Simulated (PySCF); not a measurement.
Cost against size for one kind of job: TDDFT CAM-B3LYP/def2-SVPD, vertical, gas phase, core orbitals frozen in the response (PySCF 2.14.0, density-fitted response routines); work: 8 singlets by full TDDFT, 3 Tamm–Dancoff triplets, polarisability. Hardware: one thread of an Arm Neoverse V1, shared host. The host was shared with other jobs, so the times are rough.

| species (SMILES) | atoms | electrons | basis functions | SCF cycles | wall time |
| --- | --- | --- | --- | --- | --- |
| FC(Cl)Cl | 5 | 50 | 105 | 12 | 7.3 s |
| O=Cc1ccco1 | 11 | 50 | 178 | 15 | ? |
| C#CBOC/C=C\[SiH3] | 17 | 66 | 239 | 13 | ? |
| C#C[Si@@H](BOC)C=C | 17 | 66 | 239 | 14 | 63 s |
| B/C(C#C)=C/CO[SiH3] | 17 | 66 | 239 | 13 | 59 s |
| BC1=C[SiH2]C(OC)=C1 | 17 | 66 | 239 | 13 | 56 s |

**Question.** Estimate the withheld figures.

**Answer.** `O=Cc1ccco1`: 30 s; `C#CBOC/C=C\[SiH3]`: 59 s.

**Question.** With all rows, how does the wall time grow with the number of basis functions N?

**Answer.** A straight line through log(time) against log(N) has slope 2.5 between N = 105 and 239, and the rows scatter about it by a factor of about 1.1 (standard error of the fit). This is a fit to these rows, whose iteration counts differ, not the method's formal scaling.
